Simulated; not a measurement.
Reactions of C$_{2}$H$_{7}$ClFNSi$_{2}$, SMILES `C=C[SiH](F)N[SiH2]Cl`.

Calculated with an electronic-structure code (gas phase, PBE0-D4/def2-TZVP geometries, no zero-point term in ΔE). CCSD(T)/CBS adds triple-zeta CCSD(T) − MP2 to the extrapolated MP2 energy (def2 sets, frozen cores). This one scheme is used for every species, atoms too. No spin–orbit coupling; open shells (•) take unrestricted orbitals. Spin–orbit coupling would lower the free atoms: a little for C, Cl, F, Si. Bonds to Br, Ge are less sure, by a few kJ/mol each and by 10 to 20 or more in all where they break to atoms, as the def2 sets lack core-valence functions. Scalar relativity is left out up to krypton. One conformer a species, not always the lowest.

(1) Order these by ΔE at CCSD(T)/CBS, lowest first. (Estimate.)
A. `C=C[SiH](F)N[SiH2]Cl` → 2 C• + Cl• + F• + 7 H• + N• + 2 Si•
B. `C=C[SiH](F)N[SiH2]Cl` + H₂ → `F[SiH2]N[SiH2]Cl` + ethylene
C. `C=C[SiH](F)N[SiH2]Cl` + H–F → `C=C[SiH](F)N[SiH2]F` + HCl
D. `C=C[SiH](F)N[SiH2]Cl` → `C=CN[SiH2]Cl` + `F[SiH]`
E. `C=C[SiH](F)N[SiH2]Cl` + HCl → `C=C[SiH](Cl)N[SiH2]Cl` + H–F
F. `C=C[SiH](F)N[SiH2]Cl` + `C[SiH2][GeH3]` → `C=C[SiH](F)[GeH3]` + `C[SiH2]N[SiH2]Cl`
G. `C=C[SiH](F)N[SiH2]Cl` + `O=CN[SiH3]` → `C=CN([SiH3])C=O` + `F[SiH2]N[SiH2]Cl`
H. `C=C[SiH](F)N[SiH2]Cl` + `C[SiH2]Br` → `C=C[SiH](F)Br` + `C[SiH2]N[SiH2]Cl`

Largest T1 diagnostic: 0.015, for `O=CN[SiH3]`.

## Answers

(1) C (-0.43 eV), B (-0.07 eV), H (+0.17 eV), F (+0.29 eV), E (+0.45 eV), G (+0.59 eV), D (+3.47 eV), A (+55.43 eV).

Wall-clock times of runs on species here (2 to 14 atoms): PBE0-D4/def2-TZVP relaxation (17 runs), 0.15 s to 3.1 min each on 2 to 4 threads, plus one NVIDIA H100 GPU for 5 of the runs; PBE0-D4/def2-TZVP vibrational analysis (13 runs), 0.15 s to 4.1 min each on 2 to 4 threads, plus one NVIDIA H100 GPU for 2 of the runs. They ran on various AMD EPYC and Arm Neoverse processors (where recorded). Some hosts and some GPUs were shared, and the program was a development build.
